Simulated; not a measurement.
Task: The table gives one normalised radial function P(r) = r R(r) of Rf5+ in [Rn] 5f13 (r in bohr). All-electron calculation, scalar-relativistic Kohn-Sham, r2SCAN, spin-polarised, spherical densities, finite nucleus; open shells are filled with parallel spins first (spin-orbit coupling, left out, can overturn this in heavy ions); meta-GGA in the generalised Kohn-Sham scheme; Fermi nuclear charge, rms radius 5.95 fm (estimated from 0.836 A^(1/3) + 0.57 fm). Program: a radial shooting solver on a logarithmic mesh with Libxc functionals.

r	P
0.000484	0.0713
0.000559	0.0777
0.0006456	0.0846
0.0007456	0.0918
0.0008611	0.0993
0.0009944	0.1072
0.001148	0.1153
0.001326	0.1235
0.001544	0.1321
0.001783	0.1400
0.002059	0.1475
0.002378	0.1541
0.002747	0.1596
0.003172	0.1633
0.003664	0.1649
0.004231	0.1635
0.004886	0.1585
0.005643	0.1491
0.006517	0.1345
0.007526	0.1139
0.008692	0.0868
0.01004	0.0529
0.01159	0.0124
0.01339	-0.0337
0.01559	-0.0863
0.018	-0.1366
0.02079	-0.1826
0.02401	-0.2185
0.02773	-0.2373
0.03202	-0.2322
0.03698	-0.1972
0.04271	-0.1298
0.04932	-0.0326
0.05696	0.0842
0.06579	0.2018
0.07598	0.2944
0.08774	0.3330
0.1013	0.2941
0.117	0.1699
0.1352	-0.0221
0.1573	-0.2472
0.1817	-0.4103
0.2099	-0.4545
0.2424	-0.3395
0.2799	-0.0788
0.3232	0.2520
0.3733	0.5350
0.4311	0.6520
0.4979	0.5350
0.575	0.1995
0.6641	-0.2599
0.7669	-0.7077
0.8857	-1.0248
1.023	-1.1496
1.181	-1.0879
1.364	-0.8955
1.588	-0.6338
1.834	-0.3995
2.118	-0.2188
2.447	-0.1025
2.825	-0.0402
3.263	-0.0130
3.768	-0.0034
4.352	-0.0007

Which n and l does it have? It may be an empty orbital.

Result: n = 6, l = 0: the number of nodes gives n - l - 1 = 5, the rise at small r (about r^(l+1), flatter next to the nucleus through relativity) gives l, and the extent must fit the shell. The curve is that of 6s down; the table hardly tells the two spins apart. 6s down: eigenvalue -135.15 eV, 5 radial nodes at r = 0.0121, 0.0514, 0.133, 0.290, 0.614 bohr, <r> = 1.13 bohr, 90 % of the charge inside 1.59 bohr.

The calculation behind this took 0.2 s on one thread (processor not recorded).
